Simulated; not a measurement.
Kinetic energies: the exact non-interacting value of the Kohn-Sham orbitals and orbital-free approximations, in hartree. Species: Sr2+ [Kr]; Ba2+ [Xe]. Method: non-relativistic Kohn-Sham, exchange-only PBE, spin-polarised, spherical densities, point nucleus; computed with a radial shooting solver on a logarithmic mesh with Libxc functionals. Every spin shell is full or empty, so the densities are truly spherical. Functionals are evaluated on that one density, not self-consistently.

| functional | Sr2+ | Ba2+ |
|---|---|---|
| exact | 3130.52 | 7882.21 |
| Thomas-Fermi | 2950.2 | 7476.1 |
| von Weizsacker | 1425.6 | 3157.3 |
| TF + vW | 4375.8 | 10633 |
| TF + vW/9 | 3108.6 | 7826.9 |
| APBEK | 3134.6 | 7888.7 |
| revAPBEK | 3141.1 | 7901.9 |
| Perdew 92 | 3108.9 | 7827.6 |
| PG1 | 3658.1 | 9015.5 |
| DePristo-Kress | 3128.6 | 7871.2 |

Time and hardware: of two timed runs behind this, the shorter needed 0.38 s of wall time and the longer 0.45 s, on one thread (processor not recorded).
